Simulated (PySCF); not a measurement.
## Ionisation energy of Pu⁵⁷⁺ by level of theory

Pu⁵⁷⁺ [Kr] 4d1 (2D) → Pu⁵⁸⁺ [Kr] (1S), as a difference of total energies. All numbers are calculated (PySCF 2.14, the spin-free X2C one-electron Hamiltonian (Gaussian nucleus), in an uncontracted even-tempered set (18 s from 8.3 bohr⁻², ratio 2.5; 14 p from 11 bohr⁻², ratio 2.5; 8 d from 11 bohr⁻², ratio 2.5; 4 f from 44 bohr⁻², ratio 2.7; 3 g from 66 bohr⁻², ratio 2.7)). Correlated levels: outer shells: [Ar] 3d10 frozen; virtual orbitals above 40 to 60 times the deepest correlated orbital energy dropped. The calculations carry no spin-orbit coupling.

| method | ionisation energy (eV) |
| --- | --- |
| UHF | 3487.3 |
| LDA | 3490.5 |
| PBE | 3490.7 |
| PBE0 | 3490.3 |
| r2SCAN | 3489.6 |
| MP2 (outer shells) | 3487.1 |
| SCS-MP2 (outer shells) | 3487.1 |

A first-order spin-orbit estimate (lowest level to lowest level, LS coupling) adds 39.926 eV.

Breit and QED terms and the two-electron picture change are absent.

First order in ζ underestimates the shift of j = l − 1/2 levels at high Z.

For comparison: 3527 ± 6 eV (theoretical estimate listed by NIST; NIST Atomic Spectra Database, ionization energies).
